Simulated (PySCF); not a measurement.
**Exercise with solution: oscillator strength and radiative lifetime**

Ga(Cl)2(OH)(OH2) (Cl₂GaH₃O₂), SMILES O.[OH][Ga]([Cl])[Cl] (of its parts, which are bonded in the computed structure), neutral, multiplicity 1.

The structure is a stationary point at B3LYP-D3(BJ)/def2-SVP. The structure was generated by enumeration; whether it is a known compound was not checked. Other conformers were not sampled.

TDDFT-CAM-B3LYP/def2-SVPD run with PySCF puts the first singlet state with f over 0.02 at 6.86 eV (vertical), with the transition dipole (0.167, -0.163, 0.646) in atomic units.

Question: Find the oscillator strength, the wavelength and the radiative lifetime that this transition would have in vacuum if emission retraced absorption.

Answer: 
|μ|² = 0.4718 au, so |μ| = 1.75 D. ΔE = 6.86/27.211 = 0.2521 hartree. f = (2/3) ΔE |μ|² = 0.079 (the program prints 0.079).
λ = 1239.84/6.86 = 181 nm; ν = 55330 cm⁻¹.
Einstein's coefficient A = 0.6670 ν² f s⁻¹ (ν in cm⁻¹) = 1.6e8 s⁻¹, so τ = 1/A = 6.2 ns. This state is S3; the lower singlets have f = 0.003, 0.008. The figure is the radiative limit of this one transition; relaxation, internal conversion, crossing to triplets and a medium change what is measured.
